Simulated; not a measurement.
`N/C(O)=N\[SiH3]` + H₂ → `O/C=N/[SiH3]` + NH₃  (hydrogenolysis of a C–N bond)

Isolated molecules relaxed with PBE0-D4/def2-TZVP; ΔE leaves out vibrations. CCSD(T)/CBS is the MP2 limit (def2-TZVPP, def2-QZVPP) plus CCSD(T) − MP2 in def2-TZVPP, frozen cores. This one scheme is used for every species. Double bonds are as drawn, so ΔE can hold a change between cis and trans. One conformer a species, not always the lowest.

`N/C(O)=N\[SiH3]`:

Cartesian coordinates in Å:
```
N 0.707 -1.379 -0.453
C 0.713 -0.043 -0.676
O 1.650 0.274 -1.591
N -0.031 0.851 -0.171
Si -1.271 0.710 0.990
H 0.177 -1.728 0.325
H 1.475 -1.929 -0.792
H 1.573 1.228 -1.711
H -1.328 -0.646 1.635
H -1.064 1.706 2.073
H -2.601 0.955 0.370
```

H₂:

Z-matrix (Å, degrees):
```
H
H 1 0.746
```

`O/C=N/[SiH3]`:

```xyz
9

O    -1.725   -1.251   -1.197
C    -1.022   -0.340   -0.519
N     0.174   -0.505   -0.179
Si    1.120    0.644    0.698
H    -1.132   -2.003   -1.347
H    -1.648    0.538   -0.322
H     0.346    1.882    1.014
H     1.578    0.024    1.967
H     2.308    1.011   -0.114
```

NH₃:

Z-matrix (Å, degrees):
```
N
H 1 1.013
H 1 1.013 2 107.1
H 1 1.013 2 107.1 3 -114.5
```

```
          species  MP2/def2-QZVPP energy (Eh)
`N/C(O)=N\[SiH3]`                  -515.21523
               H₂                    -1.16658
   `O/C=N/[SiH3]`                  -459.91346
              NH₃                   -56.47584
```

Work out ΔE.

ΔE = (-459.91346) + (-56.47584) − (-515.21523) − (-1.16658) = -0.00749 Eh = -19.7 kJ/mol. CCSD(T)/CBS gives -24.6 kJ/mol.

Largest T1 diagnostic among the species: 0.014.

In def2-TZVPP, CCSD(T) changes the Hartree–Fock value by +4.7 kJ/mol (the triples alone add +2.8 kJ/mol) and MP2 changes it by +10.0 kJ/mol. The D4 term adds +9.1 kJ/mol with B3LYP and +4.9 kJ/mol with PBE0; it sums over pairs of atoms, weighted by their polarisabilities, and B3LYP, whose exchange is more repulsive, gets the larger term.

B3LYP here is the variant with VWN-RPA as its local correlation; programs differ in this.

Wall times of runs on species here (2 to 11 atoms): PBE0-D4/def2-TZVPP single point (4 runs), 0.05 to 2.9 s each on 2 to 4 threads; CCSD(T)/def2-QZVPP single point (2 runs), 0.15 to 10 s each on 2 threads; PBE0-D4/def2-TZVP vibrational analysis (3 runs), 0.15 s to 2.1 min each on 2 threads; PBE0-D4/def2-TZVP relaxation (4 runs), 0.15 to 60 s each on 2 to 4 threads; MP2/def2-QZVPP single point (2 runs), 21 to 22 s each on 2 to 4 threads; CCSD(T)/def2-TZVPP single point (4 runs), 0.1 s to 2.6 min each on 2 to 4 threads. They ran on AMD EPYC 7R13 or Arm Neoverse V1 (where recorded). Some hosts were shared, and the program was a development build.
